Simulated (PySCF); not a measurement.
Isomers of C8H12N2, mass 136.100 u with the commonest isotopes. Method: PBE0/pcSseg-1 in PySCF (dipole) on a GFN2-xTB geometry, gas phase. One conformer each, none proved a minimum here; rigid rotors.

Question: Order these by out-of-plane moment Σ m c² = (Ia + Ib − Ic)/2, smallest first.
A. `[CH3:1][c:2]1[cH:3][n:4][n:5]([CH:6]2[CH2:7][CH2:8][CH2:9]2)[cH:10]1` with N4–N5–C6–C7 -51°, N5–C6–C7–C8 133°, C6–C7–C8–C9 -14°, C7–C8–C9–C6 14°, N5–C6–C9–C8 -133°
B. `[CH2:1]=[CH:2][C:3]([CH:4]=[CH2:5])=[N:6]/[N:7]=[CH:8]/[CH2:9][CH3:10]` with C1–C2–C3–C4 -168°, C2–C3–C4–C5 179°, C3–N6–N7–C8 108°, N7–C8–C9–C10 -120°
C. `[CH3:1][CH2:2][c:3]1[cH:4][c:5]([CH3:6])[n:7][n:8][c:9]1[CH3:10]` with C1–C2–C3–C4 87°
D. `[CH3:1][c:2]1[cH:3][n:4][n:5]([CH:6]2[CH2:7][CH2:8]2)[c:9]1[CH3:10]` with N4–N5–C6–C7 78°
E. `CC(C)(C)C1=CN=NC=C1`
F. `[CH3:1][c:2]1[cH:3][cH:4][n:5][n:6][c:7]1[CH:8]([CH3:9])[CH3:10]` with N6–C7–C8–C9 77°
G. `[CH:1]#[C:2][C:3](/[CH:4]=[N:5]\[CH3:6])=[CH:7]\[N:8]([CH3:9])[CH3:10]` with C2–C3–C4–N5 11°
H. `[CH2:1]=[CH:2][c:3]1[cH:4][cH:5][n:6][n:7]1[CH:8]([CH3:9])[CH3:10]` with C1–C2–C3–C4 3°, N6–N7–C8–C9 79°

Answer: G (7.11 u·Å²), B (10.71 u·Å²), D (22.03 u·Å²), C (23.97 u·Å²), A (41.09 u·Å²), H (48.65 u·Å²), F (50.85 u·Å²), E (55.40 u·Å²).

Question: Order these by rotational constant B, largest first.
A. `[CH3:1][CH2:2][c:3]1[cH:4][c:5]([CH3:6])[n:7][n:8][c:9]1[CH3:10]` with C1–C2–C3–C4 87°
B. `[CH3:1][c:2]1[cH:3][cH:4][n:5][n:6][c:7]1[CH:8]([CH3:9])[CH3:10]` with N6–C7–C8–C9 77°
C. `[CH2:1]=[CH:2][c:3]1[cH:4][cH:5][n:6][n:7]1[CH:8]([CH3:9])[CH3:10]` with C1–C2–C3–C4 3°, N6–N7–C8–C9 79°
D. `[CH2:1]=[CH:2][C:3]([CH:4]=[CH2:5])=[N:6]/[N:7]=[CH:8]/[CH2:9][CH3:10]` with C1–C2–C3–C4 -168°, C2–C3–C4–C5 179°, C3–N6–N7–C8 108°, N7–C8–C9–C10 -120°
E. `[CH:1]#[C:2][C:3](/[CH:4]=[N:5]\[CH3:6])=[CH:7]\[N:8]([CH3:9])[CH3:10]` with C2–C3–C4–N5 11°
F. `[CH3:1][c:2]1[cH:3][n:4][n:5]([CH:6]2[CH2:7][CH2:8][CH2:9]2)[cH:10]1` with N4–N5–C6–C7 -51°, N5–C6–C7–C8 133°, C6–C7–C8–C9 -14°, C7–C8–C9–C6 14°, N5–C6–C9–C8 -133°
G. `[CH3:1][c:2]1[cH:3][n:4][n:5]([CH:6]2[CH2:7][CH2:8]2)[c:9]1[CH3:10]` with N4–N5–C6–C7 78°

Answer: B (1170 MHz), C (1112 MHz), A (1073 MHz), G (977.4 MHz), E (771.7 MHz), F (728.5 MHz), D (671.2 MHz).

Question: Order these by rotational constant A, smallest first.
A. `CC(C)(C)c1ccnnc1`
B. `[CH3:1][c:2]1[cH:3][n:4][n:5]([CH:6]2[CH2:7][CH2:8]2)[c:9]1[CH3:10]` with N4–N5–C6–C7 78°
C. `[CH3:1][c:2]1[cH:3][cH:4][n:5][n:6][c:7]1[CH:8]([CH3:9])[CH3:10]` with N6–C7–C8–C9 77°
D. `[CH:1]#[C:2][C:3](/[CH:4]=[N:5]\[CH3:6])=[CH:7]\[N:8]([CH3:9])[CH3:10]` with C2–C3–C4–N5 11°
E. `[CH2:1]=[CH:2][C:3]([CH:4]=[CH2:5])=[N:6]/[N:7]=[CH:8]/[CH2:9][CH3:10]` with C1–C2–C3–C4 -168°, C2–C3–C4–C5 179°, C3–N6–N7–C8 108°, N7–C8–C9–C10 -120°
F. `[CH3:1][CH2:2][c:3]1[cH:4][c:5]([CH3:6])[n:7][n:8][c:9]1[CH3:10]` with C1–C2–C3–C4 87°
G. `[CH3:1][c:2]1[cH:3][n:4][n:5]([CH:6]2[CH2:7][CH2:8][CH2:9]2)[cH:10]1` with N4–N5–C6–C7 -51°, N5–C6–C7–C8 133°, C6–C7–C8–C9 -14°, C7–C8–C9–C6 14°, N5–C6–C9–C8 -133°

Answer: C (2013 MHz), F (2085 MHz), E (2259 MHz), D (2604 MHz), A (2670 MHz), B (2837 MHz), G (4494 MHz).

```csv
SMILES,point group,Ia (u·Å²),Ib (u·Å²),Ic (u·Å²),κ,μa (D),μb (D),μc (D)
C#CC(/C=N\C)=C\N(C)C,C1,194.10,654.89,834.78,-0.83,5.54,1.23,0.33
Cc1cnn(C2CC2)c1C,C1,178.11,517.07,651.12,-0.80,0.15,2.52,0.01
CCc1cc(C)nnc1C,C1,242.43,471.14,665.63,-0.53,2.60,3.53,0.78
Cc1ccnnc1C(C)C,C1,251.08,432.10,581.49,-0.47,0.39,4.26,0.25
C=Cc1ccnn1C(C)C,C1,254.84,454.57,612.11,-0.51,0.31,1.93,0.09
Cc1cnn(C2CCC2)c1,–,112.46,693.69,723.97,-0.98,0.11,2.01,0.02
C=CC(C=C)=N/N=C/CC,C1,223.69,752.96,955.24,-0.84,0.74,0.99,0.96
CC(C)(C)c1ccnnc1,Cs,189.26,521.74,600.20,-0.86,4.46,2.05,0.00
```

Time and hardware: 8 timed runs behind this (PBE0/pcSseg-1 NMR shielding; inputs of 22 atoms) took 45 s to 3.1 min of wall time each (median 1.8 min), on one thread of Arm Neoverse V1 (where recorded). Some hosts were shared with other jobs, which can slow a run.
